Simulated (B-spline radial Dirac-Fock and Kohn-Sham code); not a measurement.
# How the binding energies of Pu⁷³⁺ add up

System: Pu⁷³⁺, configuration [Ar] 3d3; nuclear rms radius 5.8948 fm (A = 244).

Calculated with an atomic code on a B-spline grid, using relaxed Dirac-Fock hole states (ΔSCF) with Breit and QED corrections and a finite nucleus. The model has no electron correlation. Energies are counted from the vacuum level.

All terms are in eV, carry their sign (relaxation lowers the binding energy) and add up to the binding energy; ⟨r⟩ is the mean radius of the orbital in the initial state.

| subshell | −ε (Koopmans) | relaxation | Breit | QED | binding energy | ⟨r⟩ (bohr) |
| --- | --- | --- | --- | --- | --- | --- |
| 1s | 128684.7 | -47.08 | -518.15 | -277.22 | 127842.2 | 0.013 |
| 2s | 29111.6 | -12.71 | -65.54 | -47.33 | 28986.0 | 0.054 |
| 2p1/2 | 28318.1 | -16.74 | -105.88 | -4.53 | 28191.0 | 0.044 |
| 2p3/2 | 23996.8 | -12.48 | -54.51 | -6.62 | 23923.2 | 0.054 |
| 3s | 11186.6 | -1.77 | -15.63 | -12.35 | 11156.8 | 0.136 |
| 3p1/2 | 10855.0 | -2.28 | -25.33 | -1.74 | 10825.7 | 0.127 |
| 3p3/2 | 9733.0 | -1.62 | -12.91 | -2.19 | 9716.3 | 0.143 |
| 3d | 9194.6 | -2.21 | -8.11 | 0.19 | 9184.5 | 0.127 |

For the deepest level, K (1s), the Breit terms make up -0.405 % of the binding energy, QED -0.217 % and orbital relaxation -0.037 %.

Spin-orbit splittings: 2p 4267.8 eV, 3p 1109.3 eV.

Going to the tabulated ground configuration of the next ion removes an electron from M4,5 (3d), computed at 9184.5 eV. NIST lists 9310 ± 90 eV as the ionisation energy of this species (theoretical), +125.52 eV from the computed value. Where a p, d or f shell is open in either ion the computed value averages over both j values and all terms, while the table refers to the lowest levels; that difference holds spin-orbit splitting (largest in heavy or highly charged ions), term energies where several electrons share open shells, and correlation, and it can reach 10 % or more.
